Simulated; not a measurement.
Reactions of `[NH2][Sn][OH]`.

Isolated molecules relaxed with PBE0-D4/def2-TZVP; ΔE leaves out vibrations. CBS: MP2 limit from def2 TZ/QZ plus the TZ coupled-cluster correction, frozen cores. This one scheme is used for every species. def2 core potentials past Kr. For Br, Sn outer-core shells are correlated without core-valence functions, which leaves a few kJ/mol of doubt a bond. Scalar relativity is left out up to krypton. Each species was taken in one conformer, which may not be the lowest.

| reaction | CCSD(T)/def2-SVP (kJ/mol) | CCSD(T)/CBS(def2) (kJ/mol) |
| --- | --- | --- |
| `[NH2][Sn][OH]` + `CS[SiH](Cl)Cl` → `C[S][Sn][NH2]` + `O[SiH](Cl)Cl` | -76 | -74 |
| `[NH2][Sn][OH]` + HBr → `[OH][Sn][Br]` + NH₃ | -104 | -110 |
| `[NH2][Sn][OH]` + silanol → `[OH][Sn][O][SiH3]` + NH₃ | -65 | -60 |
| `[NH2][Sn][OH]` + CH₃SH → `C[S][Sn][NH2]` + H₂O | -30 | -34 |
| `[NH2][Sn][OH]` + H–F → `[OH][Sn][F]` + NH₃ | -69 | -67 |

Largest T1 diagnostic: 0.018, for `[OH][Sn][F]`.

Wall-clock times of runs on species here: PBE0-D4/def2-TZVP vibrational analysis (12 runs), 0.8 s to 8.4 min each. They ran on 2 to 4 threads of various AMD EPYC, Arm Neoverse and Intel Xeon processors (where recorded). Some shared hosts; development build.
